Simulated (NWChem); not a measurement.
```tsv
	SMILES	formula	geometry optimised at
A	[F][GeH2][F]	GeH2F2	PBE0/def2-SVP
B	C(F)[SiH2][SiH3]	CH7FSi2	B3LYP/6-31G* (spherical d)
C	[CH3][GeH]	CH4Ge, singlet	PBE-D3(BJ)/def2-SVP
D	FB(F)C#C	C2HBF2	PBE0/def2-SVP
```

Q: Rank by vertical ionisation energy (ΔSCF), lowest first, as NWChem gives it at M06-2X/def2-SVP. Flexible species stand in one conformer each, which need not be the lowest.

A: C (8.61 eV), B (10.47 eV), D (11.63 eV), A (12.97 eV)
